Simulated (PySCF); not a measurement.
Computed shifts of a molecule C4H5FO, PBE/pcSseg-1 (PySCF), GIAO, gas phase, equivalent atoms averaged, in ppm (number of nuclei): ¹⁹F: -206.0 (1). ¹³C: 157.5 (1), 136.0 (1), 77.2 (1), 36.6 (1). ¹H: 6.62 (1), 4.95 (2), 3.51 (2). References: ¹⁹F against CFCl3 (σ = 133.6 ppm); ¹³C against TMS (σ = 182.0 ppm); ¹⁷O against H2O (σ = 334.3 ppm); ¹H against TMS (σ = 31.49 ppm), references at their B3LYP-D3(BJ)/def2-TZVP geometries, non-relativistic. Geometry: PBE-D3(BJ)/def2-SVP. The geometry has at least one imaginary mode, so it is a saddle point at that level. The values are those of a single conformer.

Problem. Pick the molecule that these values belong to.
A. C#C[C@H](F)CO
B. C=CO/C=C/F
C. C=C=C(F)OC
D. FC1=COCC1

Solution. D, FC1=COCC1
